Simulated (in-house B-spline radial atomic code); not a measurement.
wB97X excitations of Db5+

Method: wB97X. Computed with an all-electron radial atomic-structure program (B-spline basis): linear response of the closed shell [Rn] 5f14 with the functional's adiabatic kernel; scalar-relativistic (spin-free one-electron X2C), finite nucleus, no spin-orbit coupling, no double excitations, S, P, D and F terms only; shells from n = 4 respond. Only terms of natural parity with L up to 3 were computed.

Spin-orbit coupling is strong here, so these LS terms don't match observed levels.

Command:
```bash
python run_td.py task.json out
```
Settings (radii: box in bohr, nucleus in fm):
```
Z                        105
electrons                100
configuration            [Rn] 5f14
hamiltonian              x2c
method                   wb97x
box_radius               16.35
rms_radius               5.95995
intervals                69
```

Cost of the run: 5.7 s on 1 thread of AMD EPYC 9R45 96-Core Processor (Zen 5), on a shared host.

The lowest states, in the order of their Tamm-Dancoff energies; the method's threshold (minus the highest occupied level) is 81.71 eV. Labels give the largest channel, * marks a mixed state, and oscillator strengths are full-response dipole values. Semilocal kernels can invert the small singlet-triplet splittings of Rydberg terms. Energies in eV:

```
     state  full response  Tamm-Dancoff  oscillator strength
5f → 6d 3P         26.661        26.727                    -
5f → 6d 3F         27.292        27.323                    -
5f → 6d 1F              ?             ?                    -
5f → 6d 1P         29.330        29.583                0.323
5f → 7s 3F          30.52         30.52                    -
5f → 7s 1F          30.70         30.70                    -
6p → 6d 3P          39.06         39.13                    -
6p → 6d 3F          39.45         39.52                    -
6p → 6d 1F          40.98         41.02                    -
5f → 7p 3D          42.28         42.29                    -
5f → 7p 1D          42.62         42.64                    -
6p → 7s 3P          43.07         43.08                    -
6p → 7s 1P          43.32         43.38                0.099
6p → 6d 1P          45.95         46.99                 5.58
5f → 8s 3F          52.97         52.98                    -
5f → 8s 1F          53.06         53.06                    -
5f → 6f 3S          53.22         53.23                    -
5f → 7d 3P          53.25         53.26                    -
5f → 7d 3F          53.44         53.45                    -
5f → 6f 3D          53.59         53.59                    -
5f → 7d 1F              ?             ?                    -
5f → 6f 1D          53.88         53.89                    -
```

Where does 5f → 6d 1F lie?

At 27.983 eV in full response, 27.993 eV in Tamm-Dancoff.

Where does 5f → 7d 1F lie?

At 53.60 eV in full response, 53.60 eV in Tamm-Dancoff.

How large is the singlet-triplet splitting of 5f → 6d (F terms) in Tamm-Dancoff?

0.669 eV, from the unrounded values.

What polarisabilities and dispersion coefficient does the method give?

Dipole 3.574 bohr³, quadrupole 5.057 bohr⁵, C6 21.28 hartree·bohr⁶ for two such species.
